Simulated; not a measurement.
The same molecule with X = V, Nb, Ta. PBE0-D4/def2-TZVP geometries, multiplicity 1. Each molecule was computed in one conformer, which needn't be the lowest.

Elements past krypton have def2 core potentials. Scalar relativity is left out up to krypton.

```tsv
X	molecule	mean X–C bond length / Å	mean X–Cl bond length / Å	mean X–N bond length / Å	HOMO energy (PBE/def2-TZVPP) / eV	HOMO energy (ωB97M-V/def2-TZVPP) / eV	HOMO energy (PBE0/def2-TZVPP) / eV
V	`[CH3][V](=[NH])([OH])[Cl]`	2.004	2.167	1.599	-6.92	-10.60	-8.31
Ta	`[CH3][Ta](=[NH])([OH])[Cl]`	2.151	2.320	1.759	-6.35	-10.00	-7.70
```

Problem. Give the row for X = Nb, `[CH3][Nb](=[NH])([OH])[Cl]`. (Best estimate.)

Solution. The calculation gave: 
```
 X                      molecule  mean X–C bond length / Å  mean X–Cl bond length / Å  mean X–N bond length / Å  HOMO energy (PBE/def2-TZVPP) / eV  HOMO energy (ωB97M-V/def2-TZVPP) / eV  HOMO energy (PBE0/def2-TZVPP) / eV
Nb  `[CH3][Nb](=[NH])([OH])[Cl]`                     2.144                      2.313                     1.736                              -6.57                                 -10.23                               -7.93
```

From V to Ta the mean X–C bond length rises at each step, by 0.147 Å in all; the mean X–Cl bond length rises at each step, by 0.153 Å in all; the mean X–N bond length rises at each step, by 0.160 Å in all; the HOMO energy (PBE/def2-TZVPP) rises at each step, by 0.57 eV in all; the HOMO energy (ωB97M-V/def2-TZVPP) rises at each step, by 0.60 eV in all; the HOMO energy (PBE0/def2-TZVPP) rises at each step, by 0.61 eV in all.

Wall-clock times of runs on species here (10 atoms): PBE0-D4/def2-TZVPP single point (3 runs), 2.8 to 4 s each; B97M-V/def2-TZVPP single point (3 runs), 5.5 to 13 s each; wB97M-V/def2-TZVPP single point (3 runs), 8 to 17 s each; PBE0-D4/def2-TZVP relaxation (3 runs), 26 to 44 s each; PBE0-D4/def2-TZVP vibrational analysis (3 runs), 1.9 to 2.8 min each. They ran on 4 threads of Arm Neoverse V1 or Intel Xeon 6975P-C (where recorded). Some hosts were shared with other jobs. The program was a development build.
